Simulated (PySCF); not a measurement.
Cartesian coordinates in Å; atom numbers follow the order of the lines, from 1:
```xyz
32

In   -0.270    0.139   -1.063
O    -0.151    0.132    1.365
C     0.369   -0.681    2.111
C     0.261   -0.521    3.596
C     1.105   -1.876    1.583
H    -0.125   -1.448    4.050
H     1.266   -0.357    4.018
H    -0.390    0.326    3.844
H     1.652   -1.611    0.667
H     0.355   -2.636    1.307
H     1.783   -2.314    2.327
C     1.908    0.285   -1.375
C     2.302    1.217   -2.517
H     2.328   -0.722   -1.541
H     2.345    0.648   -0.427
H     3.397    1.305   -2.639
H     1.905    0.872   -3.486
H     1.915    2.237   -2.364
C    -1.427    1.997   -1.127
C    -0.786    3.129   -0.332
H    -2.440    1.781   -0.748
H    -1.557    2.288   -2.183
H    -1.383    4.059   -0.358
H    -0.657    2.857    0.728
H     0.216    3.384   -0.716
C    -1.263   -1.819   -1.216
C    -2.428   -2.013   -0.253
H    -0.511   -2.617   -1.092
H    -1.618   -1.910   -2.258
H    -2.918   -2.998   -0.362
H    -2.118   -1.930    0.803
H    -3.210   -1.250   -0.401
```

Geometry: PBE0-D3(BJ)/def2-SVP; GIAO shifts from PySCF 2.14, gas phase, scalar relativity only through the core potential, averaged over equivalent atoms.

At PBE0/pcSseg-1 (def2-TZVP on In) (325 basis functions):
```json
{"atoms": "O2", "δ (ppm)": "603.3"}
{"atoms": "C3", "δ (ppm)": "223.7"}
{"atoms": "C4/C5", "δ (ppm)": "32.1"}
{"atoms": "C13/C20/C27", "δ (ppm)": "14.1"}
{"atoms": "C12/C19/C26", "δ (ppm)": "5.6"}
{"atoms": "H6/H7/H8/H9/H10/H11", "δ (ppm)": "2.28"}
{"atoms": "H16/H17/H18/H23/H24/H25/H30/H31/H32", "δ (ppm)": "1.24"}
{"atoms": "H14/H15/H21/H22/H28/H29", "δ (ppm)": "0.43"}
```

δ = σ(ref) − σ, references computed at the same level: H2O for ¹⁷O (334.56 ppm); TMS for ¹³C (184.41 ppm), ¹H (31.27 ppm).

Q: What do these become at wB97X-D/pcSseg-1 (def2-TZVP on In)?

A: 
| atoms | δ at wB97X-D/pcSseg-1 (def2-TZVP on In) | change |
| --- | --- | --- |
| O2 | 596.4 | -6.9 |
| C3 | 225.6 | +1.9 |
| C4/C5 | 32.7 | +0.6 |
| C13/C20/C27 | 13.9 | -0.2 |
| C12/C19/C26 | 3.7 | -1.9 |
| H6/H7/H8/H9/H10/H11 | 2.27 | -0.01 |
| H16/H17/H18/H23/H24/H25/H30/H31/H32 | 1.21 | -0.03 |
| H14/H15/H21/H22/H28/H29 | 0.34 | -0.09 |

Chemical shifts δ = σref − σ; H2O for ¹⁷O (σref 333.19); ¹³C (σref 184.54) and ¹H (σref 31.38) against TMS, all at this level.

The largest change is at O2 (oxygen bonded to C, In). Cost: 325 basis functions. The order of the carbon signals is the same at both levels.

In is described by an effective core potential, so it has no shielding of its own here; spin–orbit effects on the atoms bonded to it, which can be large, are absent, and the values of these neighbours are rough. Unscaled 17O shifts of doubly bonded oxygen tend to come out too high, by tens of ppm or more. Experimental scales use liquid or dissolved standards, which lie at an offset from isolated H2O (liquid H2O: subtract about 36 ppm).

Wall-clock times with 32 atoms in the input: PBE0/pcSseg-1 In:def2-TZVP NMR shielding, 2.3 min; wB97X-D/pcSseg-1 In:def2-TZVP NMR shielding, 2.4 min. They ran on 2 threads of Intel Xeon Platinum 8259CL. This isn't a like-for-like benchmark. The hosts were shared with other jobs.
